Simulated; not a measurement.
Results of a calculation; reference values are marked as such.
As22+, configuration [Ne] 3s1.

Level of theory: scalar-relativistic Kohn-Sham, LDA (Slater exchange, Perdew-Zunger correlation), spin-polarised, spherical densities, point nucleus; open shells are filled with parallel spins first (a radial shooting solver on a logarithmic mesh with Libxc functionals).

Energy parts (hartree):
part                       energy
total                 -1960.22136
kinetic                2002.91348
electron-nucleus      -4250.73493
Hartree                 339.16565
exchange-correlation    -51.56555

Orbitals (lengths in bohr, moments of r in powers of bohr; <r^-3> diverges for s and p1/2):
1s up: occ. 1; eigenvalue (hartree) -465.9502
1s down: occ. 1; eigenvalue (hartree) -465.8949
2s up: occ. 1; eigenvalue (hartree) -88.70486
2s down: occ. 1; eigenvalue (hartree) -88.64176
2p up: occ. 3; eigenvalue (hartree) -82.39998; <r^-3> 1144
2p down: occ. 3; eigenvalue (hartree) -82.34350; <r^-3> 1145
3s up: occ. 1; eigenvalue (hartree) -34.51477
3s down: occ. 0; eigenvalue (hartree) -34.09505

The highest occupied level is 3s up at -939.19 eV. Summed over all electrons, <r^2> = 0.5953 bohr^2, which gives a Langevin (diamagnetic) susceptibility term of -0.471 x 10^-6 cm^3/mol. The density falls to 0.001 e/bohr^3 at r = 1.12 bohr.

Time and hardware: the run behind this took 0.11 s (wall time) on one thread (processor not recorded).
